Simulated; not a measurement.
Input:

Input:
```yaml
crystal:
  periodic: [false, false, false]
  atoms:
    - {symbol: C, position_ang: [-1.07726718, 0.31070560, -0.28901821]}
    - {symbol: S, position_ang: [0.51175678, -0.09098563, 0.09072573]}
    - {symbol: H, position_ang: [-1.72450539, -0.40846356, 0.28249763]}
basis:
  gaussian:
    orbitals: def2-TZVPD
hamiltonian:
  xc: {name: wB97M-V}
total_charge: -1
output: {forces: true}
```

**Question.** Which total energy does the run end on?

**Answer.** -436.82562 Eh (wB97M-V/def2-TZVPD). The basis has 92 functions.
